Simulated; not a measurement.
Ionisation ladder of zinc, from Zn to Zn10+. Each ion is in the ground configuration listed by NIST, and IE = E(next ion) - E(this ion). Method: scalar-relativistic Kohn-Sham, PBE, spin-polarised, spherical densities, finite nucleus; open shells are filled with parallel spins first; Fermi nuclear charge, rms radius 3.9283 fm; computed with a radial shooting solver on a logarithmic mesh with Libxc functionals.

species  configuration  IE, Delta-SCF (eV)  <r> HOMO (bohr)  IE, NIST (eV)       kind  error (eV)
Zn       [Ar] 3d10 4s2               9.596             2.65          9.394       exp.      +0.202
Zn+      [Ar] 3d10 4s1              18.735             2.39         17.964       exp.      +0.770
Zn2+         [Ar] 3d10              40.241            0.880         39.723       exp.      +0.518
Zn3+          [Ar] 3d9              60.825            0.824          59.57       exp.      +1.252
Zn4+          [Ar] 3d8              83.807            0.778             83  semi-emp.      +1.207
Zn5+          [Ar] 3d7              108.87            0.741            108  semi-emp.        +0.9
Zn6+          [Ar] 3d6              135.77            0.710            134  semi-emp.        +1.9
Zn7+          [Ar] 3d5              173.49            0.669            174  semi-emp.        -0.4
Zn8+          [Ar] 3d4              205.22            0.645            203  semi-emp.        +2.2
Zn9+          [Ar] 3d3              238.56            0.624            238     theory        +0.6
Zn10+         [Ar] 3d2              273.41            0.604          274.4  semi-emp.        -1.0

Reference values: NIST Atomic Spectra Database (exp. = measured, semi-emp. = semi-empirical, theory = theoretical value adopted there). Errors are taken from the NIST values before rounding. The ionisation energy per charge of the ion left behind rises most, in proportion, at Zn2+ ([Ar] 3d10), from 9.367 to 13.414 eV. Against the entries that are not theoretical the mean signed error is +1.4 % and the largest +4.3 %. Open shells are spherical and high-spin; term and fine-structure splittings are not resolved.

Timing: 12 timed runs behind this took 0.14 to 3.7 s of wall time each (median 0.15 s), on one thread (processor not recorded).
